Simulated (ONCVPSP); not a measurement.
**Building the ONCV potential for francium (PBE, scalar-relativistic).**

ONCVPSP 4.0.1 was run on this input:

```
# ATOM AND REFERENCE CONFIGURATION
# atsym  z   nc   nv     iexc    psfile
  Fr 87.00   13    3        4      upf
#
#   n    l    f
    1    0    2.00
    2    0    2.00
    2    1    6.00
    3    0    2.00
    3    1    6.00
    3    2   10.00
    4    0    2.00
    4    1    6.00
    4    2   10.00
    4    3   14.00
    5    0    2.00
    5    1    6.00
    5    2   10.00
    6    0    2.00
    6    1    6.00
    7    0    1.00
#
# PSEUDOPOTENTIAL AND OPTIMIZATION
# lmax
    2
#
#   l,   rc,      ep,       ncon, nbas, qcut
    0    2.40    0.00    4    8    4.30
    1    2.75    0.00    5    8    5.60
    2    2.70    0.38    5    8    3.50
#
# LOCAL POTENTIAL
# lloc, lpopt,  rc(5),   dvloc0
    4    5    1.75    4.00
#
# VANDERBILT-KLEINMAN-BYLANDER PROJECTORs
# l, nproj, debl
    0    2    2.20
    1    2    2.30
    2    2    0.80
#
# MODEL CORE CHARGE
# icmod, fcfact, rcfact
    3    3.00    1.45
#
# LOG DERIVATIVE ANALYSIS
# epsh1, epsh2, depsh
   -3.00    5.00    0.02
#
# OUTPUT GRID
# rlmax, drl
    6.00    0.01
#
# TEST CONFIGURATIONS
# ncnf
    4
# nvcnf
#   n    l    f
    3
    6    0    2.00
    6    1    6.00
    7    0    0.00
#
    3
    6    0    2.00
    6    1    6.00
    7    0    0.50
#
    4
    6    0    2.00
    6    1    6.00
    7    0    0.00
    7    1    1.00
#
    3
    6    0    1.00
    6    1    6.00
    7    0    1.00
#
```

Command:

```bash
oncvpsp.x < Fr.dat > Fr.out
```

Resulting log (shortened: citation, most of the input echo, consistency checks and plot data are left out):

```
ONCVPSP  (Optimized Norm-Conservinng Vanderbilt PSeudopotential)
scalar-relativistic version 4.0.1

#   n    l    f        energy (Ha)
    1    0    2.00    -3.7271287E+03
    2    0    2.00    -6.8182246E+02
    2    1    6.00    -5.7606115E+02
    3    0    2.00    -1.6818515E+02
    3    1    6.00    -1.3839293E+02
    3    2   10.00    -1.1038571E+02
    4    0    2.00    -4.0691539E+01
    4    1    6.00    -3.0945180E+01
    4    2   10.00    -2.0409460E+01
    4    3   14.00    -8.9731875E+00
    5    0    2.00    -8.1504675E+00
    5    1    6.00    -5.2751474E+00
    5    2   10.00    -2.1175010E+00
    6    0    2.00    -1.0457281E+00
    6    1    6.00    -4.4863360E-01
    7    0    1.00    -7.9727382E-02

Reference configufation results
  iterations    25
  all-electron total energy (Ha)   -2.42585996D+04

Begin loop to  construct optimized pseudo wave functions
and semi-local pseudopoentials for all angular momenta

Calculating optimized projector #   1

 for l=   0

    Fraction of norm inside rc  0.868508
    Optimizing pswf for qcut=   4.30 a_B^-1,  ecut=   9.24 Ha
    Residual kinetic energy error=  7.46D-05 Ha

    Energy error per electron        Cutoff
         Ha          eV             Ha
         0.01000     0.27211        5.60
         0.00100     0.02721        7.41
         0.00010     0.00272        9.51
         0.00001     0.00027       27.99

Calculating optimized projector #   2

 for l=   0

    Fraction of norm inside rc  0.035543
    Optimizing pswf for qcut=   4.30 a_B^-1,  ecut=   9.24 Ha
    Residual kinetic energy error=  2.11D-05 Ha

    Energy error per electron        Cutoff
         Ha          eV             Ha
         0.01000     0.27211        3.41
         0.00100     0.02721        6.37
         0.00010     0.00272        8.24
         0.00001     0.00027       10.50

   Wellstate for l =  1  n =  9
     eigenvalue =   1.8514
     asymptotic potential =   2.3514
     half-point radius =  5.7508

Calculating optimized projector #   1

 for l=   1

    Fraction of norm inside rc  0.769573
    Optimizing pswf for qcut=   5.60 a_B^-1,  ecut=  15.66 Ha
    Residual kinetic energy error=  8.78D-07 Ha

    Energy error per electron        Cutoff
         Ha          eV             Ha
         0.01000     0.27211        6.92
         0.00100     0.02721       10.05
         0.00010     0.00272       12.25
         0.00001     0.00027       13.86

Calculating optimized projector #   2

 for l=   1

    Fraction of norm inside rc  0.141588
    Optimizing pswf for qcut=   5.60 a_B^-1,  ecut=  15.66 Ha
    Residual kinetic energy error=  4.23D-06 Ha

    Energy error per electron        Cutoff
         Ha          eV             Ha
         0.01000     0.27211        8.18
         0.00100     0.02721       11.10
         0.00010     0.00272       13.24
         0.00001     0.00027       14.99

   Wellstate for l =  2  n =  7
     eigenvalue =   0.3800
     asymptotic potential =   0.8800
     half-point radius =  7.6023

   Wellstate for l =  2  n =  8
     eigenvalue =   1.1800
     asymptotic potential =   1.6800
     half-point radius =  6.2684

Calculating optimized projector #   1

 for l=   2

    Fraction of norm inside rc  0.197003
    Optimizing pswf for qcut=   3.50 a_B^-1,  ecut=   6.14 Ha
    Residual kinetic energy error=  1.01D-04 Ha

    Energy error per electron        Cutoff
         Ha          eV             Ha
         0.01000     0.27211        2.10
         0.00100     0.02721        3.01
         0.00010     0.00272        6.13
         0.00001     0.00027       14.18

Calculating optimized projector #   2

 for l=   2

    Fraction of norm inside rc  0.154644
    Optimizing pswf for qcut=   3.50 a_B^-1,  ecut=   6.14 Ha
    Residual kinetic energy error=  1.29D-03 Ha

    Energy error per electron        Cutoff
         Ha          eV             Ha
         0.01000     0.27211        2.85
         0.00100     0.02721       10.83
         0.00010     0.00272       36.10
         0.00001     0.00027       41.27

Construct Vanderbilt / Kleinmman-Bylander projectors

B matrix Hermiticity error, ll=   0
   1   2    5.4001E-05

  Orthonormal projector coefficients  4.0817E+00  6.0458E-01

B matrix Hermiticity error, ll=   1
   1   2    1.5157E-04

  Orthonormal projector coefficients  3.6085E+00  4.0624E-01

B matrix Hermiticity error, ll=   2
   1   2    3.4887E-05

  Orthonormal projector coefficients  3.1073E+00  7.9118E-01

Model core correction analysis
  based on d2Exc/dn_idn_j

d2excae - all-electron derivatives

   -2.253826D-02   -1.739006D-02   -1.275513D-03
   -1.738994D-02   -1.953333D-02   -3.467677D-03
   -1.274620D-03   -3.463454D-03   -2.875769D-02

d2excps - pseudofunction derivatives with no core correction

   -3.552561D-02   -2.173059D-02   -2.268258D-03
   -2.173220D-02   -2.152025D-02   -3.783337D-03
   -2.267929D-03   -3.779111D-03   -2.886935D-02

rms 2nd derivative error    4.859107E-03

rmatch, rhocmatch    1.5277    1.7686

Teter function model core charge with specified parameters

d2excps - pseudofunction derivatives with core correction

   -2.274083D-02   -1.692459D-02   -1.447585D-03
   -1.692453D-02   -1.863736D-02   -3.543938D-03
   -1.446718D-03   -3.539704D-03   -2.875735D-02

rms 2nd derivative error    3.870006E-04

Pseudoatom total energy  -19.456789

Diagnostic tests using Vanderbilt-Kleinman-Bylander pseudopotentials
  1 or more projectors used as specified by nproj input data

   l    rcore       rmatch      e in        delta e   norm test  slope test

   0   2.4070274   2.4801099  -1.0457281  -0.0000004   1.0000940   1.0000961
   0   2.4070274   2.4801099  -0.0797274   0.0000008   1.0000267   1.0000234

   1   2.7620694   2.8459318  -0.4486336  -0.0000008   1.0000469   1.0000520
   1   2.7620694   2.8459318   1.8513664   0.0000238   1.0001524   1.0001524

   2   2.7129428   2.7953137   0.3800000   0.0000025   1.0000868   1.0000868
   2   2.7129428   2.7953137   1.1800000   0.0000005   1.0001724   1.0001724

 Testing for bound ghosts
   n   l    E NL Schr. Eq   E Basis Diag.   E Cutoff

   1   0       -1.045728       -1.045726     45.49
   2   0       -0.079727       -0.028104     45.49

   2   1       -0.448634       -0.448600     39.72

   3   2       -0.008136        0.024498     46.84

 Testing for highly-localized positive-energy ghosts
       l    <radius>/rc     E Basis Diag.   E Cutoff

       0        0.916680        3.849143     45.49  WARNING - GHOST(+)

Test configuration 0

   n   l     f        eae           eps        diff
   1   0  2.0000-3727.12866020
   2   0  2.0000 -681.82246251
   2   1  6.0000 -576.06114820
   3   0  2.0000 -168.18515106
   3   1  6.0000 -138.39292918
   3   2 10.0000 -110.38571366
   4   0  2.0000  -40.69153879
   4   1  6.0000  -30.94518012
   4   2 10.0000  -20.40946043
   4   3 14.0000   -8.97318746
   5   0  2.0000   -8.15046751
   5   1  6.0000   -5.27514736
   5   2 10.0000   -2.11750101
   6   0  2.0000   -1.04572810   -1.04572849   -3.89D-07
   6   1  6.0000   -0.44863360   -0.44863440   -8.04D-07
   7   0  1.0000   -0.07972738   -0.07972661    7.75D-07

    Total energies and differences
      AE_ref= -2.42585996D+04  AE_tst= -2.42585996D+04  dif=  0.00D+00
      PS_ref= -1.94567886D+01  PS_tst= -1.94567886D+01  dif=  4.26D-14
      PSP excitation error= -4.26D-14

Test configuration 1

   n   l     f        eae           eps        diff
   1   0  2.0000-3727.32409134
   2   0  2.0000 -682.01783622
   2   1  6.0000 -576.25650501
   3   0  2.0000 -168.38054762
   3   1  6.0000 -138.58832229
   3   2 10.0000 -110.58110836
   4   0  2.0000  -40.88690573
   4   1  6.0000  -31.14053488
   4   2 10.0000  -20.60480503
   4   3 14.0000   -9.16852902
   5   0  2.0000   -8.34564629
   5   1  6.0000   -5.47022407
   5   2 10.0000   -2.31235274
   6   0  2.0000   -1.23991364   -1.24017521   -2.62D-04
   6   1  6.0000   -0.63997185   -0.63996069    1.12D-05

    Total energies and differences
      AE_ref= -2.42585996D+04  AE_tst= -2.42584513D+04  dif=  1.48D-01
      PS_ref= -1.94567886D+01  PS_tst= -1.93084657D+01  dif=  1.48D-01
      PSP excitation error= -3.36D-05

Test configuration 2

   n   l     f        eae           eps        diff
   1   0  2.0000-3727.22023978
   2   0  2.0000 -681.91402233
   2   1  6.0000 -576.15270152
   3   0  2.0000 -168.27672063
   3   1  6.0000 -138.48449747
   3   2 10.0000 -110.47728251
   4   0  2.0000  -40.78309841
   4   1  6.0000  -31.03673531
   4   2 10.0000  -20.50101194
   4   3 14.0000   -9.06473795
   5   0  2.0000   -8.24195977
   5   1  6.0000   -5.36660207
   5   2 10.0000   -2.20887286
   6   0  2.0000   -1.13689705   -1.13698426   -8.72D-05
   6   1  6.0000   -0.53878084   -0.53876600    1.48D-05
   7   0  0.5000   -0.14720391   -0.14722095   -1.70D-05

    Total energies and differences
      AE_ref= -2.42585996D+04  AE_tst= -2.42585432D+04  dif=  5.64D-02
      PS_ref= -1.94567886D+01  PS_tst= -1.94004166D+01  dif=  5.64D-02
      PSP excitation error= -7.28D-06

Test configuration 3

   n   l     f        eae           eps        diff
   1   0  2.0000-3727.18342859
   2   0  2.0000 -681.87724762
   2   1  6.0000 -576.11591103
   3   0  2.0000 -168.24000207
   3   1  6.0000 -138.44777689
   3   2 10.0000 -110.44056201
   4   0  2.0000  -40.74639883
   4   1  6.0000  -31.00003314
   4   2 10.0000  -20.46430839
   4   3 14.0000   -9.02803675
   5   0  2.0000   -8.20525668
   5   1  6.0000   -5.32986885
   5   2 10.0000   -2.17209042
   6   0  2.0000   -1.10025490   -1.10045854   -2.04D-04
   6   1  6.0000   -0.50129179   -0.50125441    3.74D-05
   7   1  1.0000   -0.04676825   -0.04676850   -2.46D-07

    Total energies and differences
      AE_ref= -2.42585996D+04  AE_tst= -2.42585406D+04  dif=  5.90D-02
      PS_ref= -1.94567886D+01  PS_tst= -1.93977352D+01  dif=  5.91D-02
      PSP excitation error= -9.86D-06

Test configuration 4

   n   l     f        eae           eps        diff
   1   0  2.0000-3727.55552944
   2   0  2.0000 -682.24652312
   2   1  6.0000 -576.48512674
   3   0  2.0000 -168.60891491
   3   1  6.0000 -138.81665944
   3   2 10.0000 -110.80939628
   4   0  2.0000  -41.11451776
   4   1  6.0000  -31.36793746
   4   2 10.0000  -20.83198665
   4   3 14.0000   -9.39558930
   5   0  2.0000   -8.56912105
   5   1  6.0000   -5.69197585
   5   2 10.0000   -2.52765260
   6   0  1.0000   -1.41137547   -1.41833433   -6.96D-03
   6   1  6.0000   -0.78066971   -0.78228298   -1.61D-03
   7   0  1.0000   -0.27794790   -0.27835234   -4.04D-04

    Total energies and differences
      AE_ref= -2.42585996D+04  AE_tst= -2.42573756D+04  dif=  1.22D+00
      PS_ref= -1.94567886D+01  PS_tst= -1.82289876D+01  dif=  1.23D+00
      PSP excitation error= -3.75D-03
```

The run took about 4.5 s on one core of a shared server CPU.
